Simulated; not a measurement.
Computed with an electronic-structure code on PBE0-D4/def2-TZVP structures; ΔE is electronic, products minus reactants. CCSD(T)/CBS adds triple-zeta CCSD(T) − MP2 to the extrapolated MP2 energy (def2 sets, frozen cores). Double bonds are as drawn, so ΔE can hold a change between cis and trans. DFT in def2-TZVPP. HSE06 is defined as in plane-wave codes. For V outer-core shells are correlated without core-valence functions, which leaves a few kJ/mol of doubt a bond. Scalar relativity is left out up to krypton. One conformer a species, not always the lowest.

Reaction (substitution at a C–C bond): `C/C(O)=C/Cl` + `[O]=[V]([OH])([OH])[F]` → `C[O][V](=[O])([OH])[F]` + `O/C=C\Cl`

Problem. Is it downhill or uphill in electronic energy at CCSD(T)/CBS, and by how much? (An estimate is asked.)

Solution. The program gave: Uphill: ΔE = +62.4 kJ/mol.

Problem. What do these levels give: LDA (SPW92), PBE-D4, PBE0-D4, HSE06-D4, ωB97X-V, ωB97M-V, revPBE, HSE06, CCSD(T)/def2-SVP, MP2/def2-TZVPP, HF/def2-QZVPP, CCSD/CBS(def2)? (Best estimate.)

Solution. The program gave: LDA (SPW92) 66.0, PBE-D4 60.1, PBE0-D4 64.6, HSE06-D4 64.3, ωB97X-V 62.2, ωB97M-V 65.4, revPBE 56.3, HSE06 63.6, CCSD(T)/def2-SVP 49.0, MP2/def2-TZVPP 62.9, HF/def2-QZVPP 57.5, CCSD/CBS(def2) 64.5 kJ/mol.

Largest T1 diagnostic among the species: 0.032, so the coupled-cluster value is less sure than usual.

From BLYP to BHLYP (50 % exact exchange), in def2-TZVPP and without D4, ΔE moves by +9.1 kJ/mol. Leaving LDA and LC-ωPBE aside and taking each functional with its dispersion term where it has one, the values, not all of them listed here, spread over 13.3 kJ/mol, from BLYP-D4 to r2SCAN0-D4. LDA lies +7.0 kJ/mol from PBE without D4.

Wall times of runs on species here (7 to 10 atoms): LC-wPBE/def2-TZVPP single point (3 runs), 1.6 to 3.6 s each on 2 to 4 threads, plus one NVIDIA H100 GPU for one of the runs; PBE0-D4/def2-TZVP vibrational analysis (4 runs), 75 to 99 s each on 2 to 4 threads, plus one NVIDIA H100 GPU for one of the runs. They ran on various AMD EPYC, Arm Neoverse and Intel Xeon processors (where recorded). Some hosts and some GPUs were shared, and the program was a development build.
